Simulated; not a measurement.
Values are calculated unless marked as measured or tabulated.
Species: Pt II. Configuration: [Xe] 4f14 5d9. Code: a radial shooting solver on a logarithmic mesh with Libxc functionals. Model: Dirac Kohn-Sham, HCTH/407, spin-unpolarised, spherical densities, finite nucleus; open shells fill j = l - 1/2 first; Fermi nuclear charge, rms radius 5.427 fm.

Normalised radial functions P(r) = r R(r) (large component), r in bohr:

r,5p1/2,5p3/2
0.002725,0.0261,0.0086
0.003173,0.0312,0.0112
0.003664,0.0371,0.0145
0.004231,0.0441,0.0187
0.004887,0.0526,0.0240
0.005644,0.0627,0.0307
0.006518,0.0747,0.0391
0.007527,0.0889,0.0495
0.008693,0.1054,0.0622
0.01004,0.1246,0.0776
0.01159,0.1463,0.0959
0.01339,0.1705,0.1174
0.01546,0.1967,0.1418
0.01786,0.2239,0.1689
0.02063,0.2506,0.1976
0.02382,0.2744,0.2263
0.02751,0.2923,0.2526
0.03177,0.3001,0.2729
0.03669,0.2931,0.2826
0.04237,0.2664,0.2767
0.04894,0.2155,0.2496
0.05652,0.1379,0.1969
0.06579,0.0282,0.1111
0.07599,-0.0952,0.0040
0.08775,-0.2238,-0.1196
0.1013,-0.3374,-0.2433
0.117,-0.4105,-0.3443
0.1352,-0.4176,-0.3960
0.1561,-0.3401,-0.3745
0.1803,-0.1757,-0.2668
0.2082,0.0552,-0.0795
0.2405,0.3072,0.1560
0.2777,0.5172,0.3865
0.3207,0.6200,0.5474
0.3704,0.5696,0.5827
0.4277,0.3570,0.4637
0.494,0.0168,0.2017
0.5705,-0.3812,-0.1535
0.6589,-0.7525,-0.5275
0.7609,-1.0231,-0.8434
0.8788,-1.1491,-1.0432
1.015,-1.1253,-1.1014
1.172,-0.9820,-1.0283
1.364,-0.7587,-0.8521
1.576,-0.5354,-0.6441
1.82,-0.3410,-0.4418
2.102,-0.1950,-0.2740
2.427,-0.0991,-0.1524
2.803,-0.0442,-0.0754
3.237,-0.0172,-0.0328
3.739,-0.0057,-0.0125
4.318,-0.0016,-0.0040
4.987,-0.0004,-0.0011
5.759,-0.0001,-0.0002

5p1/2: eigenvalue -75.697 eV, 3 radial nodes at r = 0.0681, 0.202, 0.497 bohr, <r> = 1.03 bohr, 90 % of the charge inside 1.50 bohr. 5p3/2: eigenvalue -60.693 eV, 3 radial nodes at r = 0.0764, 0.219, 0.538 bohr, <r> = 1.13 bohr, 90 % of the charge inside 1.65 bohr.

Time and hardware: the run behind this took 0.25 s on one thread (processor not recorded).
